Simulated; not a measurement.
Trial structure: Al3Si, start arrangement: tetrahedron, atoms in the order Al-Al-Al-Si.

```xyz
4

Al     0.0000     0.0000     1.4751
Al     1.4019     0.0000    -0.4917
Al    -0.7009     1.2140    -0.4917
Si    -0.7009    -1.2140    -0.4917
```
Charge 0, spin multiplicity 2.

Method: PBE-D3(BJ)/def2-TZVP, unrestricted.

After 12 energy evaluations the energy has fallen by 27.9 kcal/mol and the atoms rearrange to a network that is three-dimensional, 4 bonds (1 Al with 1 neighbour, 2 Al with 2 neighbours, 1 Si with 3 neighbours). Against the start: No longer counted as bonds: Al1–Al2 (2.42 → 4.02 Å), Al2–Al3 (2.43 → 4.02 Å). The end point (Cs): minimum.

Final geometry:
```xyz
4

Al    -0.5503     0.0448     1.8314
Al     2.1141    -0.5818    -1.1170
Al    -1.3052     1.3625    -0.2961
Si    -0.2585    -0.8256    -0.4183
```

Another start of this set ends 7.98 kcal/mol lower at this level (planar, 5 bonds (2 Al with 2 neighbours, 1 Al with 3 neighbours, 1 Si with 3 neighbours); C2v). At the end point <S²> = 0.84. The multiplicity was held at 2; other spin states were not compared, and one may lie lower. Bonds are judged by distance (1.2 times the sum of covalent radii, 1.32 for bridging hydrogen, 1.5 where pieces are held stiffly; atoms across a flat four-ring of two O, N, S or halogen bridges, and doubly bridged s-block atoms, are not joined).
